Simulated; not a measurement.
A set of 12 reactions (ligand exchange), with CCSD(T)/CBS values in kJ/mol:

| reaction | ΔE |
| --- | --- |
| `N[SiH](Br)CF` + H–F → `N[SiH](F)CF` + HBr | -43.7 |
| `O[SiH2][SiH2]F` + HCl → `F[SiH2][SiH2]Cl` + H₂O | -16.1 |
| `B[CH](Cl)[GaH2]` + PH₃ → `[PH2][GaH2]` + `BCCl` | -5.3 |
| `C=CS[Si](O)(O)O` + `O[SiH2]F` → `O[Si](O)(O)O[SiH2]F` + `C=CS` | -73.7 |
| `C[Si](C)(C)C[Si](C)(F)F` + `[OH][AlH2]` → `C[Si](F)(F)[O][AlH2]` + `C[Si](C)(C)C` | -125.7 |
| `BOC#N` + `CCN[SiH3]` → `BN([SiH3])CC` + `N#CO` | -21.2 |
| `COB(O)Br` + HBr → `OB(Br)Br` + CH₃OH | 61.6 |
| `C[CH2][Al]([CH3])[OH]` + `O[SiH3]` → `[CH3][Al]([OH])[O][SiH3]` + `CC` | -183.0 |
| `C[SiH2][SiH]1[CH2][AlH]1` + H₂Se → `[SeH][SiH]1[CH2][AlH]1` + `C[SiH3]` | -57.4 |
| `F[SiH2]N([SiH3])[SiH3]` + `OC[SeH]` → `F[SiH2]OC[SeH]` + `[SiH3]N[SiH3]` | -29.8 |
| `C[O][Ga]([OH])[OH]` + H₂Se → `[OH][Ga]([OH])[SeH]` + CH₃OH | -51.8 |
| `[AlH2][NH][SiH2][GeH3]` + `[SiH3]N[SiH3]` → `[AlH2][N]([SiH3])[SiH3]` + `N[SiH2][GeH3]` | 2.2 |

Computed with an electronic-structure code on PBE0-D4/def2-TZVP structures; ΔE is electronic, products minus reactants. CBS: MP2 limit from def2 TZ/QZ plus the TZ coupled-cluster correction, frozen cores. Small cases extrapolate CCSD(T) itself. DFT in def2-TZVPP. B3LYP here is the variant with VWN-RPA as its local correlation; programs differ in this. For Br, Ga, Ge, Se outer-core shells are correlated without core-valence functions, which leaves a few kJ/mol of doubt a bond. Scalar relativity is left out up to krypton. Each species was taken in one conformer, which may not be the lowest. Close contacts that the SMILES don't draw, and that count in the energies: Ga···Cl 2.52 Å in `B[CH](Cl)[GaH2]`.

(1) Give the mean, mean absolute and largest difference (level minus CCSD(T)/CBS, kJ/mol) for: PBE-D4, r2SCAN-D4, B3LYP-D4, ωB97M-V, PBE, r2SCAN, B3LYP, SCS-MP2/def2-TZVPP, CCSD/def2-TZVPP, CCSD(T)/def2-TZVPP, SCS-MP2/def2-QZVPP, HF/CBS(def2), MP2/CBS(def2), CCSD/CBS(def2). (Best estimate.)

The largest T1 diagnostic in the set is 0.016, for `BOC#N` (customary mark 0.02).

CCSD(T)/CBS is a level of theory with its own doubt, and the functionals carry their triple-zeta basis error, so these figures describe this set and don't rank the functionals.

## Answers

(1) The program gave:
| level | mean | mean absolute | largest |
| --- | --- | --- | --- |
| PBE-D4 | 4.3 | 7.7 | 19.6 |
| r2SCAN-D4 | 0.5 | 1.9 | -4.9 |
| B3LYP-D4 | -0.4 | 3.2 | -7.3 |
| ωB97M-V | 0.4 | 2.2 | -6.0 |
| PBE | 2.7 | 5.3 | 14.3 |
| r2SCAN | -0.1 | 1.7 | -6.0 |
| B3LYP | -2.9 | 7.7 | -14.9 |
| SCS-MP2/def2-TZVPP | -1.3 | 4.4 | -7.0 |
| CCSD/def2-TZVPP | -1.1 | 5.1 | -9.4 |
| CCSD(T)/def2-TZVPP | 0.6 | 2.6 | 6.2 |
| SCS-MP2/def2-QZVPP | -1.8 | 4.0 | -7.5 |
| HF/CBS(def2) | -10.1 | 20.5 | -41.2 |
| MP2/CBS(def2) | -0.5 | 3.5 | -9.0 |
| CCSD/CBS(def2) | -1.6 | 3.2 | -7.4 |

Wall-clock times of runs on species here (2 to 23 atoms): PBE-D4/def2-TZVPP single point (44 runs), 0.2 to 14 s each on 2 to 6 threads, plus one NVIDIA H100 GPU for 4 of the runs; r2SCAN-D4/def2-TZVPP single point (44 runs), 0.45 to 14 s each on 2 to 6 threads, plus one NVIDIA H100 GPU for 4 of the runs; CCSD(T)/def2-QZVPP single point (14 runs), 0.75 s to 5.6 min each on 2 to 4 threads, plus one NVIDIA H100 GPU for 4 of the runs; PBE0-D4/def2-TZVP vibrational analysis (33 runs), 0.8 s to 7.2 min each on 2 to 4 threads, plus one NVIDIA H100 GPU for one of the runs. They ran on various AMD EPYC, Arm Neoverse and Intel Xeon processors (where recorded). Some hosts and some GPUs were shared with other jobs. The program was a development build.
